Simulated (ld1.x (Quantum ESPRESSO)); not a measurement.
Pseudopotential generation for Ag (Z = 47): RRKJ, LDA (PZ), scalar-relativistic.

Input for ld1.x (Quantum ESPRESSO) 7.5:

```
&input
   title='Ag', zed=47., rel=1, dft='PZ', iswitch=3,
   config='[Kr] 4d10 5s1 5p0',
   nld=3, rlderiv=1.35, eminld=-9.0, emaxld=5.0, deld=0.04
 /
 &inputp
   pseudotype=2, tm=.false., lloc=2,
   nlcc=.true., rcore=1.00,
   file_pseudopw='Ag.UPF', file_wfcaegen='ae.wfc', file_wfcncgen='nc.wfc', file_beta='beta', file_chi='chi'
 /
3
4S  1  0   2.00   0.00  1.15  1.15  0.0
4P  2  1   6.00   0.00  1.05  1.05  0.0
4D  3  2  10.00   0.00  1.25  1.25  0.0
 &test
   configts(1)='4s2 4p6 4d10 5s1 5p0'
 /
```

Command:

```bash
ld1.x < Ag.in > Ag.out
```

Output (shortened: banner, matrices, multipoles, cross overlaps and the repeated all-electron block are left out):

```
[... start of the log left out ...]

     s(1S/1S) =  1.000000  <r> =   0.0311  <r2> =    0.0013  r(max) =   0.0202
     s(2S/2S) =  1.000000  <r> =   0.1351  <r2> =    0.0215  r(max) =   0.1136
     s(2P/2P) =  1.000000  <r> =   0.1177  <r2> =    0.0169  r(max) =   0.0907
     s(3S/3S) =  1.000000  <r> =   0.3692  <r2> =    0.1559  r(max) =   0.3328
     s(3P/3P) =  1.000000  <r> =   0.3681  <r2> =    0.1574  r(max) =   0.3246
     s(4S/4S) =  1.000000  <r> =   0.9111  <r2> =    0.9421  r(max) =   0.8186
     s(4P/4P) =  1.000000  <r> =   1.0003  <r2> =    1.1495  r(max) =   0.8714
     s(3D/3D) =  1.000000  <r> =   0.3460  <r2> =    0.1427  r(max) =   0.2725
     s(4D/4D) =  1.000000  <r> =   1.4215  <r2> =    2.5216  r(max) =   1.0381
     s(5S/5S) =  1.000000  <r> =   3.1080  <r2> =   11.2353  r(max) =   2.4902
     s(5P/5P) =  1.000000  <r> =   4.9934  <r2> =   30.3767  r(max) =   3.6688

     ------------------------ End of All-electron run ------------------------

     --------------------- Generating NC pseudopotential ---------------------

      Generating local pot.: lloc=2, matching radius rcloc =   1.2500

      Computing core charge for nlcc:

       r > 1.01 : true rho core
       r < 1.01 : rho core = a sin(br)/r    a=   0.77  b=   2.85

      Integrated core pseudo-charge :   1.28

      Wfc   4S  rcut= 1.162  Estimated cut-off energy=       96.83 Ry
     l=   0 Node at 0.18265656
      This function has    1 nodes for 0 < r <    1.162

 %%%%%%%%%%%%%%%%%%%%%%%%%%%%%%%%%%%%%%%%%%%%%%%%%%%%%%%%%%%%%%%%%%%%%%%%%%%%%%
     Error in routine compute_phi (1):
     phi has nodes before r_c
 %%%%%%%%%%%%%%%%%%%%%%%%%%%%%%%%%%%%%%%%%%%%%%%%%%%%%%%%%%%%%%%%%%%%%%%%%%%%%%

     stopping ...
```

The run stopped because the RRKJ expansion in Bessel functions gave a pseudo-wave with a node inside its radius.

The run took about 0.54 s on one core of a shared server CPU.
